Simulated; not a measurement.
Isolated molecules relaxed with PBE0-D4/def2-TZVP; ΔE leaves out vibrations. CCSD(T)/CBS adds triple-zeta CCSD(T) − MP2 to the extrapolated MP2 energy (def2 sets, frozen cores). Functionals use def2-TZVPP. def2 core potentials past Kr. For In outer-core shells are correlated without core-valence functions, which leaves a few kJ/mol of doubt a bond. One conformer a species, not always the lowest.

`BN(C)CC` + `[OH][InH][Cl]` → `CC[O][InH][Cl]` + `BNC`  (substitution at a C–N bond)

Problem. Is it downhill or uphill in electronic energy at CCSD(T)/CBS, and by how much? (An estimate is asked.)

Solution. Computed: Uphill: ΔE = +24.6 kJ/mol.

Problem. What do these levels give: PBE-D4, r2SCANh-D4, B2PLYP, PBE-QIDH, BLYP, r2SCANh, LC-ωPBE, CCSD/def2-SVP, CCSD(T)/def2-SVP, HF/def2-TZVPP, CCSD(T)/def2-TZVPP, CCSD/CBS(def2)? (Estimate.)

Solution. The program gave: PBE-D4 21.4, r2SCANh-D4 21.8, B2PLYP 20.0, PBE-QIDH 25.8, BLYP 13.2, r2SCANh 21.5, LC-ωPBE 23.5, CCSD/def2-SVP 13.2, CCSD(T)/def2-SVP 14.1, HF/def2-TZVPP 11.2, CCSD(T)/def2-TZVPP 23.8, CCSD/CBS(def2) 23.6 kJ/mol.

Largest T1 diagnostic among the species: 0.015.

Leaving LDA and LC-ωPBE aside and taking each functional with its dispersion term where it has one, the values, not all of them listed here, spread over 9.7 kJ/mol, from BLYP-D4 to PBE-QIDH. LDA lies +8.4 kJ/mol from PBE without D4. In def2-TZVPP, CCSD(T) changes the Hartree–Fock value by +12.7 kJ/mol (the triples alone add +1.0 kJ/mol) and MP2 changes it by +17.5 kJ/mol. At CCSD(T), def2-SVP lies −10.5 kJ/mol from the extrapolated value and def2-TZVPP −0.8 kJ/mol.

Wall times of runs on species here (5 to 15 atoms): BLYP-D4/def2-TZVPP single point (4 runs), 0.75 to 6.5 s each; PBE0-D4/def2-TZVPP single point (4 runs), 0.85 to 10 s each; CCSD(T)/def2-SVP single point (4 runs), 0.6 to 16 s each; PBE0-D4/def2-TZVP vibrational analysis (4 runs), 28 s to 17 min each. They ran on 2 to 4 threads of various Arm Neoverse and Intel Xeon processors (where recorded). Some hosts were shared, so the times are rough. The program was a development build.
